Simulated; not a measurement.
A set of 12 reactions (ligand exchange), with CCSD(T)/CBS values in kJ/mol:

```csv
reaction,ΔE
`FCC[SiH2]Cl` + `NC[SiH3]` → `[SiH3]CN[SiH2]Cl` + `CCF`,-70.0
`N[SiH](Cl)[Si](N)(Cl)Cl` + `O[SiH3]` → `N[SiH](Cl)O[SiH3]` + `N[SiH](Cl)Cl`,-129.5
`BC1CO1` + `N=C(O)Cl` → `BOC(=N)Cl` + `C1CO1`,-88.6
`F[BH][GaH][F]` + `CC(C)N` → `CC(C)[NH][GaH][F]` + `BF`,-79.1
`[ZnH][C]1=C[SiH2]1` + `C[SiH2]O` → `C[SiH2][O][ZnH]` + `C1=C[SiH2]1`,-60.8
`NB(O)[SiH2]F` + `NCF` → `NB(O)NCF` + `F[SiH3]`,-95.2
`CB/N=[CH]\[GaH2]` + HBr → `[GaH2][Br]` + `C=NBC`,-195.4
`F[SiH]([AlH2])[AlH][Cl]` + `BCO` → `BC[O][AlH][Cl]` + `F[SiH2][AlH2]`,-116.3
`C=CN([SiH3])[SiH2]Cl` + `[OH][Cd][Cl]` → `[SiH3][O][Cd][Cl]` + `C=CN[SiH2]Cl`,-66.4
`OB[SiH3]` + `[NH2][GaH][SiH3]` → `[SiH3][NH][GaH][SiH3]` + `BO`,-78.3
`O=CN[SiH2]O` + `[OH][GeH2][OH]` → `O[SiH2][O][GeH2][OH]` + `NC=O`,-53.7
`[NH2][AlH][CH2]Cl` + CH₃NH₂ → `C[NH][AlH][NH2]` + `CCl`,-88.0
```

Computed with an electronic-structure code on PBE0-D4/def2-TZVP structures; ΔE is electronic, products minus reactants. CCSD(T)/CBS adds triple-zeta CCSD(T) − MP2 to the extrapolated MP2 energy (def2 sets, frozen cores). This one scheme is used for every species. DFT in def2-TZVPP. B3LYP here is the variant with VWN-RPA as its local correlation; programs differ in this. def2 core potentials past Kr. For Br, Cd, Ga, Ge outer-core shells are correlated without core-valence functions, which leaves a few kJ/mol of doubt a bond. Scalar relativity is left out up to krypton. Each species was taken in one conformer, which may not be the lowest. Close contacts that the SMILES don't draw, and that count in the energies: H···Ga 2.00 Å in `CB/N=[CH]\[GaH2]`; Cl···Al 2.51 Å in `F[SiH]([AlH2])[AlH][Cl]`; O···B 1.68 Å in `BCO`; Cl···Al 2.70 Å in `[NH2][AlH][CH2]Cl`.

Q: Give the mean, mean absolute and largest difference (level minus CCSD(T)/CBS, kJ/mol) for: PBE-D4, r2SCAN-D4, PBE0-D4, B3LYP-D4, ωB97X-V, ωB97M-V, B2PLYP, PBE0, HF/def2-TZVPP, MP2/def2-TZVPP, SCS-MP2/def2-TZVPP, CCSD(T)/def2-TZVPP, SCS-MP2/def2-QZVPP, HF/CBS(def2). (Best estimate.)

A: the program gave:
```
             level   mean  mean absolute  largest
            PBE-D4   13.1           14.8     38.1
         r2SCAN-D4    2.7            5.6    -11.3
           PBE0-D4    7.9            9.5     24.8
          B3LYP-D4   -1.4            4.9    -13.2
           ωB97X-V    0.9            3.1      8.3
           ωB97M-V    1.1            2.7      8.7
            B2PLYP   -4.3            5.1    -13.5
              PBE0    7.0           10.6     22.4
     HF/def2-TZVPP  -19.9           20.9    -71.6
    MP2/def2-TZVPP   -3.2            4.2    -10.6
SCS-MP2/def2-TZVPP   -6.2            6.2    -14.9
CCSD(T)/def2-TZVPP   -0.5            1.6     -4.0
SCS-MP2/def2-QZVPP   -6.4            6.4    -16.7
      HF/CBS(def2)  -21.3           22.3    -74.6
```

The largest T1 diagnostic in the set is 0.016, for `NC=O` (customary mark 0.02).

CCSD(T)/CBS is a level of theory with its own doubt, and the functionals carry their triple-zeta basis error, so these figures describe this set and don't rank the functionals.

Wall-clock times of runs on species here (2 to 15 atoms): PBE-D4/def2-TZVPP single point (48 runs), 0.35 to 8.5 s each on 2 to 4 threads, plus one NVIDIA H100 GPU for 4 of the runs; B3LYP-D4/def2-TZVPP single point (48 runs), 0.4 to 15 s each on 2 to 4 threads, plus one NVIDIA H100 GPU for 4 of the runs; B97M-V/def2-TZVPP single point (37 runs), 0.85 to 19 s each on 2 to 4 threads, plus one NVIDIA H100 GPU for one of the runs; MP2/def2-QZVPP single point (39 runs), 4.3 to 50 s each on 2 to 4 threads, plus one NVIDIA H100 GPU for 5 of the runs; PBE0-D4/def2-TZVP relaxation (48 runs), 1.9 s to 2.2 min each on 2 to 4 threads, plus one NVIDIA H100 GPU for 6 of the runs; PBE0-D4/def2-TZVP vibrational analysis (37 runs), 2.1 s to 3.9 min each on 2 to 4 threads, plus one NVIDIA H100 GPU for 2 of the runs. They ran on various AMD EPYC, Arm Neoverse and Intel Xeon processors (where recorded). Some hosts and some GPUs were shared with other jobs. The program was a development build.
